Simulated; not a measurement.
Input:
A basis named .json is the Basis Set Exchange file of that set.

Input:
```yaml
crystal:
  periodic: [false, false, false]
  atoms:
    - {symbol: Cu, position_ang: [-0.34363524, -0.13852505, -0.26355625]}
    - {symbol: O, position_ang: [1.11958749, 0.34008522, 0.84044434]}
    - {symbol: H, position_ang: [1.00872216, 1.29654475, 0.91957655]}
basis:
  gaussian:
    orbitals: def2-TZVPP
    fitting: {mean_field: def2-universal-jkfit, correlation: def2-TZVPP-RIFIT.json}
total_charge: -1
magnetization: {spin_polarized: true, initial_magnetization: 1}
correlation: {method: mp2, electrons: outside_noble_gas}
```

Question: Which total energy does the run end on?

Answer: -1715.08580 Eh (RI-MP2/def2-TZVPP). The basis has 109 functions.

The spin state (doublet) was set by rule; other spins were not relaxed. The MP2 energy is built on the lowest UHF solution found (-1714.4100 Eh, ⟨S²⟩ = 0.78). A second stable UHF solution lies at -1714.3951 Eh; the run did not correlate it, and the order of the two may differ at MP2.
